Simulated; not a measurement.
The numbers below are computed, except where a source is named.
Initial-state core-level shifts of the californium ion Cf+ when its valence configuration changes from [Rn] 5f10 7s1. Code: a radial shooting solver on a logarithmic mesh with Libxc functionals. Model: scalar-relativistic Kohn-Sham, PBEsol, spin-polarised, spherical densities, finite nucleus; open shells are filled with parallel spins first (spin-orbit coupling, left out, can overturn this in heavy ions); Fermi nuclear charge, rms radius 5.84 fm (estimated from 0.836 A^(1/3) + 0.57 fm). Shifts are changes of the shell-averaged eigenvalues in eV (positive: less bound); the change of the density at the nucleus, which sets a Mossbauer isomer shift, is in e/bohr^3, on a base of 1.148e+07.

| valence | 3s | 4f | 5d | 6s | density at nucleus |
|---|---|---|---|---|---|
| 5f10 6d1 | +0.987 | +0.988 | +1.035 | +1.126 | -282 |
| 5f9.5 6d0.5 7s1 | -2.665 | -2.662 | -2.469 | -1.778 | +79 |
| 5f8 6d2 7s1 | -11.204 | -11.155 | -10.128 | -6.921 | +345 |
| 5f9 6d1 7s1 | -5.424 | -5.412 | -4.984 | -3.523 | +163 |
| 5f10 6d0.5 7s0.5 | +0.508 | +0.509 | +0.533 | +0.578 | -144 |
| 5f9 6d1 7p1 | -7.031 | -7.023 | -6.603 | -5.172 | -158 |
| 5f10 7s0.5 7p0.5 | -0.826 | -0.828 | -0.838 | -0.869 | -143 |
| 5f8.5 6d1 7s1 7p0.5 | -9.794 | -9.767 | -9.080 | -6.811 | +266 |
| 5f11 | +5.636 | +5.648 | +5.437 | +4.443 | -379 |

Timing: 10 timed runs behind this took 0.44 to 0.55 s of wall time each (median 0.52 s), on one thread (processor not recorded).
